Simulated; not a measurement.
Reactions of `[NH2][Zn][SH]`.

Calculated with an electronic-structure code (gas phase, PBE0-D4/def2-TZVP geometries, no zero-point term in ΔE). CCSD(T)/CBS is the MP2 limit (def2-TZVPP, def2-QZVPP) plus CCSD(T) − MP2 in def2-TZVPP, frozen cores. This one scheme is used for every species. DFT in def2-TZVPP. For Ge, Se outer-core shells are correlated without core-valence functions, which leaves a few kJ/mol of doubt a bond. Scalar relativity is left out up to krypton. Each species was taken in one conformer, which may not be the lowest.

```json
{"reaction": "`[NH2][Zn][SH]` + `NBCF` → `[NH2][Zn][CH2]F` + `NBS`", "B2PLYP (kJ/mol)": "70"}
{"reaction": "`[NH2][Zn][SH]` + silanol → `[NH2][Zn][O][SiH3]` + H₂S", "B2PLYP (kJ/mol)": "31"}
{"reaction": "`[NH2][Zn][SH]` + `CB(O)S` → `[CH3][Zn][NH2]` + `OB(S)S`", "B2PLYP (kJ/mol)": "55"}
{"reaction": "`[NH2][Zn][SH]` + NH₃ → `[NH2][Zn][NH2]` + H₂S", "B2PLYP (kJ/mol)": "80"}
{"reaction": "`[NH2][Zn][SH]` + `C[S][GeH3]` → `C[S][Zn][SH]` + `[NH2][GeH3]`", "B2PLYP (kJ/mol)": "-21"}
{"reaction": "`[NH2][Zn][SH]` + `N[Si]Cl` → `[SH][Zn][Cl]` + `N[Si]N`", "B2PLYP (kJ/mol)": "-70"}
{"reaction": "`[NH2][Zn][SH]` + `[NH2][AlH][OH]` → `[OH][Zn][SH]` + `[NH2][AlH][NH2]`", "B2PLYP (kJ/mol)": "27"}
{"reaction": "`[NH2][Zn][SH]` + `CC(C)BS` → `[SH][Zn][SH]` + `CC(C)BN`", "B2PLYP (kJ/mol)": "-123"}
{"reaction": "`[NH2][Zn][SH]` + `[F][AlH2]` → `[NH2][Zn][AlH][F]` + H₂S", "B2PLYP (kJ/mol)": "57"}
{"reaction": "`[NH2][Zn][SH]` + `C[Se][SiH2]O` → `[NH2][Zn][OH]` + `C[Se][SiH2]S`", "B2PLYP (kJ/mol)": "85"}
```

Question: Give the CCSD(T)/CBS values in the same order. (Estimate.)

Answer: Computed: 74, 33, 58, 84, -22, -75, 25, -123, 61, 83 kJ/mol.

Largest T1 diagnostic: 0.017, for `[NH2][Zn][OH]`.

Wall-clock times of runs on species here (3 to 15 atoms): PBE0-D4/def2-TZVPP single point (29 runs), 0.25 to 5.5 s each; MP2/def2-QZVPP single point (10 runs), 4.3 to 37 s each; PBE0-D4/def2-TZVP relaxation (29 runs), 0.6 s to 2.4 min each; PBE0-D4/def2-TZVP vibrational analysis (26 runs), 2.9 s to 3.7 min each. They ran on 2 to 4 threads of various AMD EPYC, Arm Neoverse and Intel Xeon processors (where recorded). Some hosts were shared, so the times are rough. The program was a development build.
